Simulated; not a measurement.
Input (CCSD(T)/aug-cc-pVDZ):

Input:
```yaml
crystal:
  periodic: [false, false, false]
  atoms:
    - {symbol: C, position_ang: [-2.22242270, 0.37209345, -0.23874821]}
    - {symbol: C, position_ang: [-0.94632448, -0.26112626, 0.23295157]}
    - {symbol: O, position_ang: [0.19165250, 0.50256983, -0.40581113]}
    - {symbol: C, position_ang: [1.39909688, 0.22359810, -0.21483914]}
    - {symbol: O, position_ang: [1.87681025, -0.71014174, 0.51736847]}
    - {symbol: H, position_ang: [-2.31943113, 0.30384028, -1.32105929]}
    - {symbol: H, position_ang: [-3.05412410, -0.16974955, 0.21508881]}
    - {symbol: H, position_ang: [-2.28309718, 1.41410436, 0.07108766]}
    - {symbol: H, position_ang: [-0.79981487, -0.16988556, 1.30981547]}
    - {symbol: H, position_ang: [-0.83660099, -1.29396637, -0.09965610]}
    - {symbol: H, position_ang: [2.13755298, 0.83842824, -0.72445119]}
    - {symbol: H, position_ang: [1.22571516, -1.26958782, 0.98053060]}
basis:
  gaussian:
    orbitals: aug-cc-pVDZ
total_charge: 1
magnetization: {spin_polarized: false}
correlation: {method: ccsd_t, electrons: outside_noble_gas}
output: {forces: true}
```

Output:

```
WARN dft: RAYON_NUM_THREADS=4 ignored (pool sized by the plan → 4); use --threads N
Functional definition: HF
integrals: 0.70 GiB planned
1739 factors; integrals over basis functions are off by at most 7.2e-4 eV
mean field: 0.87 GiB planned
mean field evaluation 1: about -7264.2181 eV, gradient 5.4e1 eV
mean field evaluation 2: about -7264.2896 eV, gradient 5.4e1 eV
mean field evaluation 4: about -7270.3652 eV, gradient 4.9e0 eV
mean field evaluation 8: about -7270.4374 eV, gradient 4.1e-1 eV
mean field evaluation 16: about -7264.2164 eV, gradient 5.4e1 eV
mean field -7270.43812852 eV, -267.1836731430 hartree, gradient 1.5e-6 eV, S^2 0.000000; 0 other end points of the search recorded, 0 dependent functions left out
5 core orbitals not correlated
reference -7270.43812852 eV, -267.1836731430 hartree; 15, 15 occupied and 158, 158 virtual orbitals, 1739 factors
densities: 4.41 GiB planned
second order -21.94821920 eV of doubles, -0.00000000 eV of singles
coupled cluster: 2.29 GiB planned
cycle   1  -22.36713609 eV  change   -4.2e-1 eV  update   1.2e-1
cycle   2  -22.97467801 eV  change   -6.1e-1 eV  update   3.5e-2
cycle   3  -23.13767292 eV  change   -1.6e-1 eV  update   2.0e-2
cycle   4  -23.12633471 eV  change    1.1e-2 eV  update   5.1e-3
cycle   5  -23.12485089 eV  change    1.5e-3 eV  update   2.0e-3
cycle   6  -23.12528601 eV  change   -4.4e-4 eV  update   5.4e-4
cycle   7  -23.12488288 eV  change    4.0e-4 eV  update   2.1e-4
cycle   8  -23.12478532 eV  change    9.8e-5 eV  update   6.5e-5
cycle   9  -23.12480982 eV  change   -2.5e-5 eV  update   3.2e-5
cycle  10  -23.12480270 eV  change    7.1e-6 eV  update   1.3e-5
cycle  11  -23.12480368 eV  change   -9.8e-7 eV  update   5.3e-6
perturbative correction -0.78915157 eV, -0.0290007853 hartree
the calculation of the forces begins
Total energy: -7294.35208377 eV, -268.0624947890 hartree
Atom 0 at    -2.222423     0.372093    -0.238748 Å, force    -0.046867     0.089026    -0.069777 eV/Å
Atom 1 at    -0.946324    -0.261126     0.232952 Å, force     0.209625    -0.045336     0.030686 eV/Å
Atom 2 at     0.191653     0.502570    -0.405811 Å, force    -0.969289     0.561587    -0.422579 eV/Å
Atom 3 at     1.399097     0.223598    -0.214839 Å, force     0.279051     0.136792    -0.116377 eV/Å
Atom 4 at     1.876810    -0.710142     0.517368 Å, force     0.633735    -0.694932     0.537682 eV/Å
Atom 5 at    -2.319431     0.303840    -1.321059 Å, force    -0.021998    -0.034011    -0.469595 eV/Å
Atom 6 at    -3.054124    -0.169750     0.215089 Å, force    -0.321550    -0.247404     0.205702 eV/Å
Atom 7 at    -2.283097     1.414104     0.071088 Å, force    -0.006138     0.450619     0.138076 eV/Å
Atom 8 at    -0.799815    -0.169886     1.309815 Å, force     0.085464     0.045252     0.469399 eV/Å
Atom 9 at    -0.836601    -1.293966    -0.099656 Å, force     0.069272    -0.449538    -0.151012 eV/Å
Atom 10 at     2.137553     0.838428    -0.724451 Å, force     0.248000     0.200189    -0.166127 eV/Å
Atom 11 at     1.225715    -1.269588     0.980531 Å, force    -0.159304    -0.012245     0.013923 eV/Å
Dipole moment:     0.235293    -0.222108     0.170994 e Å
```
